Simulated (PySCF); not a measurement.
**`C[C@@H](CBr)CC=O`, C₅H₉BrO**

Geometry:
```csv
atom,x (Å),y (Å),z (Å)
C1,0.839,1.538,-0.482
C2,0.243,0.135,-0.446
C3,1.219,-0.873,0.147
Br4,1.668,-0.478,2.007
C5,-1.090,0.126,0.307
C6,-1.862,-1.149,0.141
O7,-1.537,-2.082,-0.539
H8,0.166,2.225,-0.990
H9,1.788,1.537,-1.013
H10,1.010,1.908,0.527
H11,0.054,-0.204,-1.472
H12,2.164,-0.868,-0.393
H13,0.800,-1.877,0.144
H14,-1.729,0.941,-0.044
H15,-0.931,0.294,1.377
H16,-2.808,-1.164,0.717
```

Theory: GIAO PBE0/pcSseg-1 magnetisability, rotational g tensor and spin-rotation constants, non-relativistic, gas phase (PySCF 2.14.0). Geometry: GFN2-xTB.

The calculation is non-relativistic, which matters for the atoms heavier than Zn.

Question: What are the magnetisability and the molar susceptibility?

Answer: Isotropic -1410 × 10⁻³⁰ J/T², or -84.9 × 10⁻⁶ cm³/mol; principal values -1558, -1428, -1243 × 10⁻³⁰ J/T², anisotropy 274 × 10⁻³⁰ J/T² (root of half the summed squared differences of the principal values). The susceptibility is in cgs units.

Question: Split it along the inertial axes a, b, c into diamagnetic and paramagnetic parts about the centre of mass, with the quadrupole moment.

Answer: 
```
axis  χ (10⁻⁶ cm³/mol)  diamagnetic (10⁻⁶ cm³/mol)  paramagnetic (10⁻⁶ cm³/mol)  summed x² of all electrons (Å²)  quadrupole Θ (D Å)
   a             -91.4                      -605.5                        514.1                            232.0               -5.51
   b             -87.8                     -1164.1                       1076.3                            100.3               +0.25
   c             -75.4                     -1409.6                       1334.2                             42.4               +5.26
```
Anisotropies 2χaa − χbb − χcc = -19.6 and 2χbb − χaa − χcc = -8.8 × 10⁻⁶ cm³/mol. Θ is traceless in Buckingham's convention.

Question: And the rotational g tensor?

Answer: 
| axis | rotational constant (GHz) | g | nuclear part | electronic part |
| --- | --- | --- | --- | --- |
| a | 2.5462 | -0.0072 | 0.6078 | -0.6150 |
| b | 1.0361 | -0.0063 | 0.5176 | -0.5239 |
| c | 0.8564 | -0.0114 | 0.5254 | -0.5368 |

Asymmetric top; isotopes 79Br, 12C, 1H, 16O; no vibrational averaging.

Cost: the PySCF run behind this (16 atoms in its input) took 60 s of wall time on one thread of Intel Xeon Platinum 8259CL, with a peak memory of 0.99 GiB. The host was shared with other jobs, which can slow a run.
